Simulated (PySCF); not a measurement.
Work out the structure from these simulated measurements.

Formula: C6H6BN3O2S.

- Rotational structure: rotational constants A, B, C: 1.644, 0.499, 0.383 GHz [PBE0-D3(BJ)/def2-SVP]
- NMR, other nuclei: isotropic shieldings of nuclei other than C and H, by class: 75 (1 B), -74 (1 N), 53 (1 N), 169 (1 N), 41 (1 O), 204 (1 O), 253 (1 S) ppm [GIAO PBE0/pcSseg-1]
- Dipole: 4.55 D [CAM-B3LYP/def2-SVPD]
- 13C NMR: chemical shifts (computed TMS as zero) by class: 164.6 (1 C), 146.8 (1 C), 146.6 (1 C), 143.2 (1 C), 137.7 (1 C), 129.5 (1 C) ppm [GIAO PBE0/pcSseg-1]
- UV, strongest line: among the 10 lowest singlet transitions: S4 at 6.00 eV (207 nm, f = 0.383) [TDDFT CAM-B3LYP/def2-SVPD]
- 1H NMR: chemical shifts (computed TMS as zero) by class: 10.47 (1 H), 7.89 (1 H), 7.68 (1 H), 7.51 (1 H), 7.39 (1 H), 4.36 (1 H) ppm [GIAO PBE0/pcSseg-1]
- Triplet: lowest triplet excitation (Tamm–Dancoff): 3.26 eV [TDA CAM-B3LYP/def2-SVPD]
- Polarisability: 130.5 au [CAM-B3LYP/def2-SVPD]
- UV, first state: lowest singlet excitation: 4.79 eV (259 nm, f = 0.215) [TDDFT CAM-B3LYP/def2-SVPD]

Gas-phase values; electronic properties from PySCF, density fitting. Levels stand in brackets. The structure is a single PBE0-D3(BJ)/def2-SVP conformer in the gas phase; no vibrational or solvent corrections. NMR classes are plain means over equivalent atoms (diastereotopic ones count apart unless rotation or inversion swaps them), as if these changed places fast.

**Question.** Give a SMILES that accounts for the data.

**Answer.** Numbering: `[NH2:1][C:2](=[O:3])[N:4]1[N:5]=[CH:6][c:7]2[cH:8][cH:9][s:10][c:11]2[B:12]1[OH:13]`. 6 carbons fall into 6 classes; from least to most shielded: urea-type carbonyl carbon [C2] (164.6 ppm), substituted aromatic carbon [C7] (146.8 ppm), substituted aromatic carbon [C11] (146.6 ppm), aromatic CH next to a ring sulfur [C9] (143.2 ppm), unsaturated ring CH carbon [C6] (137.7 ppm), aromatic CH carbon [C8] (129.5 ppm). Hydrogen classes from least to most shielded: 1 H on a boron-bound oxygen, O13 (10.47 ppm), 1 H on an unsaturated ring CH carbon, C6 (7.89 ppm), 1 H on an aromatic CH next to a ring sulfur, C9 (7.68 ppm), 1 H on a nitrogen bound to a carbonyl carbon, N1 (7.51 ppm), 1 H on an aromatic CH carbon, C8 (7.39 ppm), 1 H on a nitrogen bound to a carbonyl carbon, N1 (4.36 ppm). The other shieldings belong to: 75 ppm, ring boron [B12]; -74 ppm, ring nitrogen [N5]; 53 ppm, nitrogen bound to a carbonyl carbon [N4]; 169 ppm, nitrogen bound to a carbonyl carbon [N1]; 41 ppm, carbonyl oxygen [O3]; 204 ppm, boron-bound oxygen [O13]; 253 ppm, thiophene-type sulfur [S10]. S1 is mainly HOMO→LUMO (weight 0.95); the largest Löwdin shares of the orbital it empties are 0.19 on the thiophene-type sulfur, 0.16 on the ring nitrogen, 0.12 on a nitrogen bound to a carbonyl carbon and 0.10 on a substituted aromatic carbon, of the orbital it fills 0.17 on a substituted aromatic carbon, 0.14 on the thiophene-type sulfur, 0.13 on the ring nitrogen and 0.12 on a substituted aromatic carbon. The optimised geometry has point group Cs and is an asymmetric top. Structure: `NC(=O)N1N=CC2=C(SC=C2)B1O`. Computed isomers that give other values at the same levels: `NC(=O)N1N=Cc2sccc2B1O` (13C chemical shifts (computed TMS as zero) by class: 164.5 (1 C), 151.1 (1 C), 145.6 (1 C), 137.4 (1 C), 136.6 (1 C), 136.0 (1 C) ppm). The assignments are read from this structure; whether some other isomer fits the data as well wasn't checked.

The values belong to the conformer `[NH2:1][C:2](=[O:3])[N:4]1[N:5]=[CH:6][c:7]2[cH:8][cH:9][s:10][c:11]2[B:12]1[OH:13]`: N1–C2–N4–N5 0°, H–N1–C2–O3 180°, H–N1–C2–O3 -1°, H–O13–B12–C11 180°.

Wall times with 19 atoms in the input: PBE0/pcSseg-1 NMR shielding (2 runs), 70 s to 1.7 min each; TDDFT CAM-B3LYP/def2-SVPD, 3.7 min; PBE0-D3(BJ)/def2-SVP geometry optimisation, 8.3 min. They ran on one thread of Arm Neoverse V1 or Intel Xeon 6975P-C. Each time covers all that its run computed. The hosts were shared with other jobs, which can slow a run.
